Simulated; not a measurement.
System: 3,3-dichloroprop-2-enylsilane, C₃H₆Cl₂Si (charge 0, singlet). SMILES: [SiH3]CC=C(Cl)Cl
Structure (B3LYP-D3(BJ)/def2-TZVP minimum search):
```xyz
12

Si     2.6699    -0.0707     0.7293
C      1.5428    -0.6103    -0.6976
C      0.3939     0.3238    -0.8611
C     -0.8158     0.1741    -0.3326
Cl    -2.0784     1.3425    -0.5455
Cl    -1.2689    -1.1973     0.6261
H      3.1673     1.3017     0.4749
H      1.9080    -0.0827     1.9971
H      3.8259    -0.9933     0.8334
H      2.1392    -0.6342    -1.6127
H      1.2022    -1.6270    -0.4965
H      0.5602     1.2312    -1.4291
```
Charge 0, spin multiplicity 1.

Computed values are from the program. Cores are frozen in the correlated levels unless marked. UHF or UKS for open shells. Spin-orbit coupling is left out. Non-relativistic. CBS(X,Y): correlation extrapolated as X^-3; Hartree-Fock from the larger set.

**Question.** What is the atomisation energy De at CCSD(T)/CBS(cc-pV(T+d)Z,cc-pV(Q+d)Z)?

**Answer.** 1026.5 kcal/mol.

**Question.** What is the dipole moment at CCSD(T)/aug-cc-pV(D+d)Z?

**Answer.** 1.74 D.

**Question.** What is the T1 diagnostic at CCSD/cc-pV(Q+d)Z?

**Answer.** 0.011.

**Question.** What is the total energy at CCSD(T)/CBS(cc-pV(T+d)Z,cc-pV(Q+d)Z)?

**Answer.** -1326.3578 Eh.
